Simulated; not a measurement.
Values are calculated unless marked as measured or tabulated.
All-electron atom: La3+ in [Xe].

Code: a radial shooting solver on a logarithmic mesh with Libxc functionals. Model: Dirac Kohn-Sham, BLYP, spin-unpolarised, spherical densities, finite nucleus; Fermi nuclear charge, rms radius 4.855 fm.

Energy parts (hartree):
part                       energy
total                  -8496.5558
kinetic                 9092.4386
electron-nucleus      -20623.8682
Hartree                 3238.8785
exchange-correlation    -204.0046

Orbitals (lengths in bohr, moments of r in powers of bohr; r(max) is where P^2 peaks; r(90%) holds 90 % of the orbital's charge):
| orbital | occ. | eigenvalue (hartree) | r(90%) | <r^4> | <1/r> | r(max) |
|---|---|---|---|---|---|---|
| 1s1/2 | 2 | -1423.817 | 0.0452 | 1.918e-06 | 62.01 | 0.01607 |
| 2s1/2 | 2 | -227.2937 | 0.166 | 0.0003177 | 14.59 | 0.09109 |
| 2p1/2 | 2 | -214.4365 | 0.148 | 0.0002004 | 14.57 | 0.06949 |
| 2p3/2 | 4 | -199.2481 | 0.156 | 0.0002479 | 13.25 | 0.07465 |
| 3s1/2 | 2 | -49.27868 | 0.419 | 0.01309 | 5.253 | 0.2606 |
| 3p1/2 | 2 | -43.85459 | 0.413 | 0.01224 | 5.166 | 0.2472 |
| 3p3/2 | 4 | -40.89506 | 0.430 | 0.01438 | 4.837 | 0.2585 |
| 3d3/2 | 4 | -31.38541 | 0.404 | 0.01114 | 4.700 | 0.2082 |
| 3d5/2 | 6 | -30.75211 | 0.409 | 0.01171 | 4.616 | 0.2114 |
| 4s1/2 | 2 | -10.62352 | 0.940 | 0.3394 | 2.172 | 0.6085 |
| 4p1/2 | 2 | -8.62761 | 0.982 | 0.4008 | 2.069 | 0.6189 |
| 4p3/2 | 4 | -7.99652 | 1.02 | 0.4686 | 1.961 | 0.6430 |
| 4d3/2 | 4 | -4.72334 | 1.15 | 0.7376 | 1.742 | 0.6671 |
| 4d5/2 | 6 | -4.61377 | 1.16 | 0.7753 | 1.716 | 0.6750 |
| 5s1/2 | 2 | -2.25658 | 2.20 | 10.24 | 0.8638 | 1.402 |
| 5p1/2 | 2 | -1.70312 | 2.48 | 16.20 | 0.7696 | 1.529 |
| 5p3/2 | 4 | -1.60534 | 2.58 | 19.04 | 0.7335 | 1.592 |

The highest occupied level is 5p3/2 at -43.684 eV. The electron density at the nucleus is 3.518e+05 e/bohr^3. The density falls to 0.001 e/bohr^3 at r = 3.52 bohr.

Run time: the run behind this took 0.16 s of wall time on one thread (processor not recorded).
